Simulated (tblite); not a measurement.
Input of a run (GFN2-xTB geometry optimisation, gas phase (tblite 0.8.0)), started from a force field or distance geometry:
```
{"job": {"kind": "relax", "xc": "GFN2-xTB", "basis": "xTB"}, "charge": 0, "multiplicity": 2}
N     -2.098600    -0.840700    -0.936100
C     -0.971500    -0.293200    -0.375300
C      0.211900    -1.060000    -0.267100
C      1.377300    -0.507100     0.243900
S      2.838200    -1.520000     0.382300
C      1.388100     0.814300     0.671300
C      0.240000     1.594900     0.560100
C     -0.925200     1.042400     0.042900
H     -2.973000    -0.328600    -0.921600
H     -2.139300    -1.826500    -1.149600
H      2.322400    -2.621000    -0.195000
H      2.295300     1.252300     1.084700
H      0.247000     2.632600     0.892200
H     -1.813000     1.660000    -0.054700
```

Output (eV, eV/Å):
```
step      E/eV     max force
  0    -597.38296    1.993
  1    -597.45129    0.527
  2    -597.46677    0.345
  3    -597.47753    0.174
  4    -597.48022    0.162
  5    -597.48282    0.134
  6    -597.48463    0.132
  7    -597.48684    0.134
  8    -597.48881    0.127
  9    -597.49113    0.164
 10    -597.49373    0.176
 11    -597.49616    0.124
 12    -597.49764    0.096
 13    -597.49822    0.063
 14    -597.49860    0.062
 15    -597.49907    0.062
 16    -597.49964    0.066
 17    -597.50005    0.055
 18    -597.50027    0.037
 19    -597.50040    0.030
 20    -597.50053    0.028
 21    -597.50066    0.030
 22    -597.50077    0.031
 23    -597.50088    0.025
 24    -597.50100    0.028
 25    -597.50111    0.024
 26    -597.50118    0.016
 27    -597.50122    0.017
 28    -597.50125    0.019
 29    -597.50129    0.013
 30    -597.50131    0.009
```

Summarise the run.

The energy falls by 2.7 kcal/mol over 30 L-BFGS steps, the largest force on an atom goes from 1.99 to 0.009 eV/Å, and the atoms move by 0.053 Å rms after alignment. The bond that changes most is C2–C3 (ends: carbon bonded to 2 C and N; carbon bonded to 2 C), which shortens by 0.041 Å. Bonds longer at the end by more than 0.005 Å: 2 of 14; shorter: 10. Among the angles that change most is C2–N1–H10, from 120.6° to 116.2°. Among the dihedrals that turn most is H10–N1–C2–C3, from 9° to 22°. The energy never rose by more than 1e-5 eV on the way. The first step brought 58 % of the lowering.

What are the final bond lengths?

N1–C2 1.378 Å, C2–C3 1.374 Å, C3–C4 1.358 Å, C4–S5 1.777 Å, C4–C6 1.399 Å, C6–C7 1.381 Å, C7–C8 1.381 Å, C2–C8 1.406 Å, N1–H9 1.007 Å, N1–H10 1.007 Å, S5–H11 1.331 Å, C6–H12 1.079 Å, C7–H13 1.080 Å, C8–H14 1.081 Å. Numbering counts from 1 in the input's order; the species is `NC1=[C]C(S)=CC=C1` [radical].

On an Arm Neoverse V1 with one thread, no GPU, shared host with 32 logical CPUs at a one-minute load of 14, this took 0.18 s wall.

Its GFN2-xTB frequencies are all real (lowest 160 cm⁻¹). 2 starts were optimised and ended at 0.00 and 3.10 kcal/mol (GFN2-xTB); the lowest of these is shown.

One conformer stands for the species.

All values are computed, not measured.
